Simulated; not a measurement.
Calculated with an electronic-structure code (gas phase, PBE0-D4/def2-TZVP geometries, no zero-point term in ΔE). CBS: MP2 limit from def2 TZ/QZ plus the TZ coupled-cluster correction, frozen cores. This one scheme is used for every species. Each species was taken in one conformer, which may not be the lowest.

`BN[SiH2]OC` + CH₃OH → `CO[SiH2]OC` + `BN`  (ligand exchange at the Si–N bond)

`BN[SiH2]OC`:

Cartesian coordinates in Å:
```
B 0.030 -1.537 -2.232
N 0.570 -1.193 -0.987
Si -0.271 -0.425 0.316
O 0.310 1.099 0.470
C 0.035 1.925 1.577
H 0.725 -2.059 -3.056
H -1.125 -1.304 -2.446
H 1.550 -1.394 -0.841
H -1.716 -0.442 -0.014
H -0.017 -1.146 1.594
H -0.996 2.293 1.553
H 0.708 2.783 1.540
H 0.196 1.399 2.526
```

CH₃OH:

Z-matrix (Å, degrees):
```
C
O 1 1.409
H 1 1.097 2 112.4
H 1 1.090 2 107.0 3 -118.5
H 1 1.097 2 112.4 3 123.0
H 2 0.959 1 108.5 3 -61.6
```

`CO[SiH2]OC`:

Cartesian coordinates in Å:
```
C -1.592 -0.206 -1.411
O -0.303 0.356 -1.316
Si 0.242 1.146 0.010
O 0.416 0.181 1.320
C 1.367 -0.856 1.401
H -2.362 0.484 -1.047
H -1.794 -0.428 -2.460
H -1.661 -1.136 -0.837
H 1.554 1.698 -0.403
H -0.736 2.175 0.438
H 1.458 -1.159 2.446
H 2.352 -0.530 1.047
H 1.057 -1.725 0.811
```

`BN`:

Cartesian coordinates in Å:
```
B -0.515 0.445 -0.049
N 0.530 -0.458 0.051
H -1.639 0.047 0.062
H -0.269 1.600 -0.246
H 1.497 -0.193 -0.033
H 0.396 -1.441 0.215
```

```json
{"species": "`BN[SiH2]OC`", "CCSD(T)/CBS(def2) energy (Eh)": "-486.70396"}
{"species": "CH₃OH", "CCSD(T)/CBS(def2) energy (Eh)": "-115.61712"}
{"species": "`CO[SiH2]OC`", "CCSD(T)/CBS(def2) energy (Eh)": "-520.40828"}
{"species": "`BN`", "CCSD(T)/CBS(def2) energy (Eh)": "-81.93499"}
```

**Question.** Work out ΔE.

**Answer.** ΔE = (-520.40828) + (-81.93499) − (-486.70396) − (-115.61712) = -0.02219 Eh = -0.60 eV.

Largest T1 diagnostic among the species: 0.012.

Wall-clock times of runs on species here (6 to 13 atoms): PBE0-D4/def2-TZVP vibrational analysis (3 runs), 9 s to 3.4 min each; PBE0-D4/def2-TZVP relaxation (4 runs), 3.3 to 57 s each. They ran on 2 to 4 threads of Arm Neoverse V1 or Intel Xeon Platinum 8259CL (where recorded). Some hosts were shared, and the program was a development build.
